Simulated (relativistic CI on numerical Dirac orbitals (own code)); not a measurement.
**Level scheme of Pa LXXX**

These numbers are calculated, not measured: Dirac-Coulomb-Breit CI, KLI orbitals optimised for each configuration, QED by a radiative potential, unscaled Slater integrals (own radial code, finite nucleus).

CI space (outside the closed core [Ne]): 3s2, 3s.3p, 3p2, 3s.3d, 3d2, 3p.3d, 3p.4s, 3d.4s, 3s.4s, 3s.4p, 3s.4d, 3s.4f, 3s.5s, 3s.5p, 4s2, 3s.5d, 3s.5f, 3s.5g, 3s.6s, 3s.6p, 3s.6d. Levels of other configurations are missing.

| No. | Configuration | Term | J | E (10³ cm⁻¹) | % | Landé g | jj configuration (%) |
| --- | --- | --- | --- | --- | --- | --- | --- |
| 1 | 3s2 | 1S | 0 | 0.0 | 99 |  | closed (99) |
| 2 | 3s.3p | 3P° | 0 | 1599.3 | 100 |  | 3s 3p1/2 (100) |
| 3 | 3s.3p | 3P° | 1 | 1774.7 | 70 | 1.317 | 3s 3p1/2 (100) |
| 4 | 3p2 | 3P | 0 | 3791.0 | 67 |  | 3p1/2^2 (99) |
| 5 | 3s.3p | 3P° | 2 | 9746.6 | 100 | 1.476 | 3s 3p3/2 (100) |
| 6 | 3s.3p | 1P° | 1 | 10140.3 | 69 | 1.132 | 3s 3p3/2 (100) |
| 7 | 3p2 | 1D | 2 | 11722.3 | 48 | 1.117 | 3p1/2 3p3/2 (72) |
| 8 | 3p2 | 3P | 1 | 11780.2 | 100 | 1.478 | 3p1/2 3p3/2 (100) |
| 9 | 3s.3d | 3D | 1 | 11984.7 | 100 | 0.482 | 3s 3d3/2 (100) |
| 10 | 3s.3d | 3D | 2 | 12182.0 | 55 | 1.114 | 3s 3d3/2 (72) |
| 11 | 3p.3d | 3F° | 2 | 13694.1 | 75 | 0.740 | 3p1/2 3d3/2 (100) |
| 12 | 3s.3d | 3D | 3 | 13720.6 | 100 | 1.311 | 3s 3d5/2 (100) |
| 13 | 3s.3d | 1D | 2 | 13898.1 | 66 | 1.040 | 3s 3d5/2 (98) |
| 14 | 3p.3d | 3D° | 1 | 14084.7 | 51 | 0.809 | 3p1/2 3d3/2 (100) |
| 15 | 3p.3d | 3P° | 2 | 15644.9 | 48 | 1.268 | 3p1/2 3d5/2 (100) |
| 16 | 3p.3d | 3F° | 3 | 15684.9 | 48 | 1.091 | 3p1/2 3d5/2 (100) |
| 17 | 3p2 | 3P | 2 | 19995.5 | 66 | 1.306 | 3p3/2^2 (100) |
| 18 | 3p2 | 1S | 0 | 20205.0 | 67 |  | 3p3/2^2 (100) |
| 19 | 3p.3d | 3D° | 2 | 21995.9 | 52 | 1.033 | 3p3/2 3d3/2 (100) |
| 20 | 3p.3d | 3F° | 3 | 22097.9 | 51 | 1.059 | 3p3/2 3d3/2 (99) |
| 21 | 3p.3d | 3P° | 0 | 22102.9 | 100 |  | 3p3/2 3d3/2 (100) |
| 22 | 3p.3d | 3P° | 1 | 22104.9 | 56 | 1.070 | 3p3/2 3d3/2 (100) |
| 23 | 3p.3d | 3F° | 4 | 23610.6 | 100 | 1.229 | 3p3/2 3d5/2 (100) |
| 24 | 3p.3d | 3P° | 2 | 23731.4 | 44 | 1.206 | 3p3/2 3d5/2 (100) |
| 25 | 3p.3d | 3D° | 3 | 23916.8 | 66 | 1.202 | 3p3/2 3d5/2 (99) |
| 26 | 3p.3d | 1P° | 1 | 24055.2 | 63 | 1.061 | 3p3/2 3d5/2 (100) |
| 27 | 3d2 | 3F | 2 | 24120.7 | 70 | 0.763 | 3d3/2^2 (100) |
| 28 | 3d2 | 3P | 0 | 24412.2 | 65 |  | 3d3/2^2 (100) |
| 29 | 3d2 | 3F | 3 | 25811.9 | 100 | 1.062 | 3d3/2 3d5/2 (100) |
| 30 | 3d2 | 3P | 2 | 25935.7 | 50 | 1.152 | 3d3/2 3d5/2 (100) |

Energies count from the lowest computed level; ° marks odd parity. Filled j subshells are mostly left out of the jj labels.

The mean weight of the leading LS term, summed over parents, in these 30 levels is 72 %, and that of the leading jj configuration (from the same eigenvectors) 98 %, so jj coupling describes them better and the LS labels are nominal.

At this charge energies of transitions that change n are usually good to better than 1 %, and those within a shell (Δn = 0) to a few per cent.

LS names give the leading component of a level, which can be under half, so a name can repeat, a term be missing and a line seem to break the LS rules.

The calculation behind this needed 1.3 s of wall time on one thread (processor not recorded).
